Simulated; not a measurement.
(Me)2Ti(OSiH2)2O (C₂H₁₀O₃Si₂Ti). Total charge 0; singlet. Geometry PBE-D4/def2-SVP.

```xyz
18

Ti    0.3847    0.0367   -0.6139
C     0.3954   -1.4006   -2.1076
C     1.6461    1.5891   -1.1574
O     0.8950   -0.6799    0.9604
Si    0.0954   -0.8220    2.4391
O    -1.4249   -0.1296    2.2808
Si   -2.2718    0.6213    1.0422
O    -1.2886    0.6455   -0.3285
H     0.0133   -0.9463   -3.0482
H     1.4446   -1.7351   -2.2662
H    -0.2291   -2.2821   -1.8522
H     2.6804    1.1937   -1.2633
H     1.6489    2.4137   -0.4139
H     1.3086    1.9896   -2.1391
H    -0.0612   -2.2723    2.7793
H     0.8625   -0.0809    3.4905
H    -2.5890    2.0273    1.4494
H    -3.5104   -0.1681    0.7486
```

The 6-31G sets use Cartesian d functions. B3LYP takes the VWN-RPA correlation.

Estimate the orbital energies around the gap (eV) with HF/STO-3G, B3LYP-D4/6-31G, B3LYP-D4/def2-TZVP, PBE0-D4/def2-TZVP, r2SCAN0-D4/def2-TZVP.


| orbital | HF/STO-3G | B3LYP-D4/6-31G | B3LYP-D4/def2-TZVP | PBE0-D4/def2-TZVP | r2SCAN0-D4/def2-TZVP |
| --- | --- | --- | --- | --- | --- |
| HOMO−5 | -9.79 | -9.39 | -9.71 | -9.98 | -10.26 |
| HOMO−4 | -9.65 | -9.19 | -9.46 | -9.74 | -10.01 |
| HOMO−3 | -9.45 | -8.83 | -8.94 | -9.14 | -9.37 |
| HOMO−2 | -9.29 | -8.25 | -8.43 | -8.61 | -8.84 |
| HOMO−1 | -8.84 | -7.53 | -7.74 | -7.99 | -8.19 |
| HOMO | -8.68 | -7.27 | -7.47 | -7.71 | -7.93 |
| LUMO | 8.32 | -1.73 | -1.90 | -1.61 | -1.49 |
| LUMO+1 | 9.02 | -1.49 | -1.77 | -1.47 | -1.37 |
| LUMO+2 | 9.04 | -0.77 | -1.00 | -0.71 | -0.63 |
| LUMO+3 | 9.08 | -0.55 | -0.80 | -0.50 | -0.40 |
| LUMO+4 | 9.78 | -0.23 | -0.53 | -0.26 | -0.21 |
| LUMO+5 | 10.81 | 0.04 | -0.22 | 0.01 | 0.32 |

Timing: 5 timed runs behind this (inputs of 18 atoms) took 0.91 to 9 s of wall time each (median 8.5 s), on 2 threads of AMD EPYC 7R13, plus one NVIDIA H100 GPU for 3 of the runs. Of these: B3LYP-D4/6-31G single point, 5 s on 2 threads; PBE0-D4/def2-TZVP single point, 9 s on one NVIDIA H100 GPU, with 2 threads. The times give a sense of scale, and aren't a controlled comparison. The hosts and some GPUs were shared, and the program was a development build.
